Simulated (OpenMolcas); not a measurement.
Ti2+ (d2) in a complex was computed by SS-CASPT2, IPEA 0.25 Eh, imaginary shift 0.1 Eh with the d shell active (OpenMolcas, ANO-RCC-VTZP on the metal). Its lowest spin-free states, and all those of the highest spin:

```csv
2S+1,Degeneracy,E (cm-1)
3,1,0
3,1,170
3,1,780
3,2,2110
1,2,4910
1,1,6340
1,2,7000
1,1,8850
1,1,9890
3,1,10910
1,2,12750
3,2,14130
3,2,17340
```

**Question.** Is the site octahedral, tetrahedral or cube-like, axial, or of lower symmetry?

**Answer.** The states with 2S+1 = 3 have orbital degeneracies 1, 1, 1, 2, 1, 2, 2. There are pairs but no triples, so the site is axial: not cubic, but with a proper or improper axis of order three or more. The run had Ti2+ with 5 ligands (cyanide (C-bound), chloride on the axis) in trigonal bipyramidal coordination (D3h) at 2.17 Å, the axial distance 2.554 Å. A charge of +0.6 e stands 3.2 Å behind each ligand. Ligand basis ANO-RCC-VDZP.

Roots that are degenerate in the reference are averaged as groups; the widest CASPT2 spread within a group is 150 cm-1 (the 2-fold group of multiplicity 1 near 20800 cm-1 above the lowest state of its run). Shifts and gaps below about the spread of the groups concerned are not significant. Over all roots computed the reference weight is 0.60 to 0.64; a low but even weight reflects the number of correlated electrons. The least metal-like active orbital is 80 % on the metal (Löwdin) and no ligand orbital is active, so the numbers are rough. Ligand-to-metal charge-transfer states are missing. With cyanide B can be far above the real value. With no ligand orbital active B as a rule stays too high, so bands that hang on it stand too high and its fall with covalency is understated. No π* orbital is active, which lowers the field, and the bond length is a model value, so 10Dq can be off either way by tens of per cent, and charge-transfer states below the high d-d states are missing. No measured value stands beside these numbers; the geometry is a model, was not optimised and need not be the one that this ion takes.

The OpenMolcas run behind this (9 atoms in its input) took 8.7 min on one thread of Arm Neoverse V2. Command: `OMP_NUM_THREADS=1 MOLCAS_MEM=2457 MOLCAS_PROJECT=a pymolcas a.inp > a.log`. The host was shared with other jobs.
